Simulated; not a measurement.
Tc V, configuration [Ar] 3d10 4s1 4p6 4d3 4f1 (not the ground configuration).

Calculated with a radial shooting solver on a logarithmic mesh with Libxc functionals: scalar-relativistic Kohn-Sham, HCTH/407, spin-polarised, spherical densities, point nucleus; open shells are filled with parallel spins first (spin-orbit coupling, left out, can overturn this in heavy ions).

Energy parts (eV):
| part | energy |
|---|---|
| total | -116498.574 |
| kinetic | 120284.024 |
| electron-nucleus | -278591.963 |
| Hartree | 45329.614 |
| exchange-correlation | -3520.249 |

Orbitals (lengths in bohr, moments of r in powers of bohr; <r^-3> diverges for s and p1/2; r(max) is where P^2 peaks):
| orbital | occ. | eigenvalue (eV) | <r^-3> | <1/r> | r(max) | <r^4> |
|---|---|---|---|---|---|---|
| 1s up | 1 | -20921.30 | - | 44.68 | 0.02230 | 6.531e-06 |
| 1s down | 1 | -20921.01 | - | 44.68 | 0.02230 | 6.530e-06 |
| 2s up | 1 | -3040.670 | - | 10.08 | 0.1262 | 0.001197 |
| 2s down | 1 | -3039.845 | - | 10.09 | 0.1262 | 0.001197 |
| 2p up | 3 | -2729.635 | 2770 | 9.796 | 0.1008 | 0.0008563 |
| 2p down | 3 | -2728.958 | 2771 | 9.796 | 0.1008 | 0.0008559 |
| 3s up | 1 | -578.6081 | - | 3.487 | 0.3720 | 0.05989 |
| 3s down | 1 | -578.0444 | - | 3.487 | 0.3722 | 0.05960 |
| 3p up | 3 | -476.2835 | 470.9 | 3.321 | 0.3651 | 0.06540 |
| 3p down | 3 | -475.6394 | 470.9 | 3.321 | 0.3653 | 0.06491 |
| 3d up | 5 | -310.6366 | 63.29 | 3.094 | 0.3103 | 0.06857 |
| 3d down | 5 | -309.7342 | 63.34 | 3.097 | 0.3105 | 0.06756 |
| 4s up | 1 | -129.2004 | - | 1.325 | 0.9398 | 2.107 |
| 4s down | 0 | -123.8579 | - | 1.331 | 0.9362 | 2.133 |
| 4p up | 3 | -100.0909 | 77.10 | 1.203 | 1.004 | 3.040 |
| 4p down | 3 | -94.7340 | 77.32 | 1.201 | 1.001 | 3.188 |
| 4d up | 3 | -57.0915 | 7.392 | 0.9637 | 1.165 | 7.421 |
| 4d down | 0 | -52.4461 | 6.954 | 0.9352 | 1.174 | 8.313 |
| 4f up | 1 | -21.5286 | 0.2948 | 0.5048 | 1.946 | 93.82 |
| 4f down | 0 | -17.5154 | 0.3601 | 0.5695 | 2.167 | 29.40 |

The highest occupied level is 4f up at -21.529 eV. The configuration is held as typed, so some empty levels lie below it. Spin moment in Bohr magnetons: 5. Summed over all electrons, <r^2> = 26.99 bohr^2, which gives a Langevin (diamagnetic) susceptibility term of -21.4 x 10^-6 cm^3/mol.

Timing: the calculation behind this took 0.12 s on one thread (processor not recorded).
